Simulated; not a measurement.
`N[SiH2][SbH][OH]` + `O=CO` → `N[SiH2]OC=O` + `[OH][SbH2]`  (cleavage of the Si–Sb bond)

Program: an electronic-structure code. Geometries: PBE0-D4/def2-TZVP. ΔE: electronic, gas phase. CBS: MP2 limit from def2 TZ/QZ plus the TZ coupled-cluster correction, frozen cores. This one scheme is used for every species. DFT in def2-TZVPP. B3LYP here is the variant with VWN-RPA as its local correlation; programs differ in this. Elements past krypton have def2 core potentials. For Sb outer-core shells are correlated without core-valence functions, which leaves a few kJ/mol of doubt a bond. One conformer a species, not always the lowest.

`N[SiH2][SbH][OH]`:

```xyz
10

N    -1.376    1.238   -0.777
Si    0.163    0.465   -0.774
Sb    0.652   -0.194    1.673
O     1.603   -1.858    1.154
H    -2.196    0.732   -0.485
H    -1.599    1.913   -1.491
H     1.139    1.474   -1.266
H     0.302   -0.760   -1.616
H    -0.913   -0.911    1.737
H     2.224   -2.100    1.845
```

`O=CO`:

Cartesian coordinates in Å:
```
O 0.662 0.757 -0.879
C -0.218 0.262 -0.241
O -0.054 -0.668 0.702
H -1.285 0.504 -0.343
H 0.895 -0.854 0.762
```

`N[SiH2]OC=O`:

```xyz
10

N    -1.927    0.365   -0.444
Si   -0.259    0.581   -0.221
O     0.439   -0.872    0.341
C     1.744   -0.907    0.577
O     2.489    0.020    0.425
H    -2.294   -0.129   -1.240
H    -2.566    0.350    0.332
H    -0.048    1.602    0.823
H     0.359    0.887   -1.527
H     2.062   -1.898    0.934
```

`[OH][SbH2]`:

Cartesian coordinates in Å:
```
O -0.631 -1.027 -0.085
Sb -0.040 0.855 -0.027
H -1.577 -1.064 -0.245
H 0.918 0.646 1.378
H 1.330 0.590 -1.021
```

```tsv
level	ΔE (eV)
B3LYP-D4	-0.76
PBE	-0.59
HF/def2-TZVPP	-1.00
CCSD(T)/def2-TZVPP	-0.83
HF/def2-QZVPP	-1.02
SCS-MP2/def2-QZVPP	-0.84
HF/CBS(def2)	-1.02
CCSD/CBS(def2)	-0.79
```

Question: What does CCSD(T)/CBS give? (Best estimate.)

Answer: Computed: -0.76 eV. The listed levels differ from it by 0.00, 0.17, -0.24, -0.07, -0.26, -0.08, -0.26, -0.03 eV.

Largest T1 diagnostic among the species: 0.016.

In def2-TZVPP, CCSD(T) changes the Hartree–Fock value by +0.17 eV (the triples alone add +0.03 eV) and MP2 changes it by +0.19 eV. The D4 term adds +0.04 eV with B3LYP and +0.02 eV with PBE0; it sums over pairs of atoms, weighted by their polarisabilities, and B3LYP, whose exchange is more repulsive, gets the larger term.

CCSD(T)/CBS has its own doubt, a few kJ/mol and more with outer-core shells, so smaller differences from it don't rank the levels.

Wall-clock times of runs on species here (5 to 10 atoms): PBE0-D4/def2-TZVPP single point (4 runs), 1.1 to 2.3 s each on 2 to 4 threads; B3LYP-D4/def2-TZVPP single point (4 runs), 1.4 to 3.4 s each on 2 to 4 threads; MP2/def2-QZVPP single point (3 runs), 4.6 to 15 s each on 2 to 4 threads; CCSD(T)/def2-TZVPP single point (4 runs), 11 s to 2.3 min each on 2 to 4 threads; PBE0-D4/def2-TZVP vibrational analysis (2 runs), 27 to 51 s each on 2 threads; CCSD(T)/def2-QZVPP single point, 8 min on 2 threads. They ran on various AMD EPYC, Arm Neoverse and Intel Xeon processors. The hosts were shared with other jobs. The program was a development build.
